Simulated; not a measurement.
Computed with an electronic-structure code on PBE0-D4/def2-TZVP structures; ΔE is electronic, products minus reactants. CCSD(T)/CBS is the MP2 limit (def2-TZVPP, def2-QZVPP) plus CCSD(T) − MP2 in def2-TZVPP, frozen cores. This one scheme is used for every species. DFT in def2-TZVPP. One conformer a species, not always the lowest.

Reaction (ligand exchange at a B–Cl bond): `FB(Cl)Cl` + `OC(F)(F)F` → `FB(Cl)OC(F)(F)F` + HCl

| level | ΔE (kJ/mol) | difference from CCSD(T)/CBS |
| --- | --- | --- |
| r2SCAN-D4 | -22.5 | 4.0 |
| B97M-V | -25.5 | 1.0 |
| revPBE | -10.2 | 16.3 |
| r2SCAN | -21.4 | 5.1 |
| BHLYP | -29.0 | -2.5 |
| CAM-B3LYP | -28.3 | -1.8 |
| HF/def2-SVP | -32.2 | -5.7 |
| HF/def2-TZVPP | -34.4 | -7.9 |
| SCS-MP2/def2-TZVPP | -25.2 | 1.3 |
| MP2/CBS(def2) | -20.7 | 5.8 |
| CCSD(T)/CBS | -26.5 | 0 |

Largest T1 diagnostic among the species: 0.012.

Leaving LDA and LC-ωPBE aside and taking each functional with its dispersion term where it has one, the values, not all of them listed here, spread over 15.0 kJ/mol, from BHLYP-D4 to PBE-D4. LDA lies −8.7 kJ/mol from PBE without D4. From PBE to PBE0 (25 % exact exchange), in def2-TZVPP and without D4, ΔE moves by −4.0 kJ/mol.

CCSD(T)/CBS has its own doubt, a few kJ/mol and more with outer-core shells, so smaller differences from it don't rank the levels.

Wall times of runs on species here: PBE0-D4/def2-TZVP vibrational analysis (4 runs), 1.5 s to 1.8 min each. They ran on 2 to 4 threads of AMD EPYC 7R13 or Arm Neoverse V1 (where recorded), plus one NVIDIA H100 GPU for one of the runs. Some shared hosts and GPUs; development build.
